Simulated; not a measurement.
The gradient vanishes at this geometry of [SbCl2]+.

```xyz
3

Sb     0.6108    -0.0345     0.7494
Cl     1.0272     0.2966    -1.4480
Cl    -1.6380    -0.2621     0.6986
```
Charge +1, spin multiplicity 1.

Question: Is this stationary point a minimum or a saddle point for r2SCAN/def2-TZVP with def2 ECPs, unrestricted as run? Give the evidence from the Hessian.

Answer: Minimum. Harmonic wavenumbers (cm⁻¹): 144, 420, 430. No other multiplicity that converged ends lower. At this point <S²> = 0.00. Spin–orbit coupling is left out, which matters for heavy atoms.
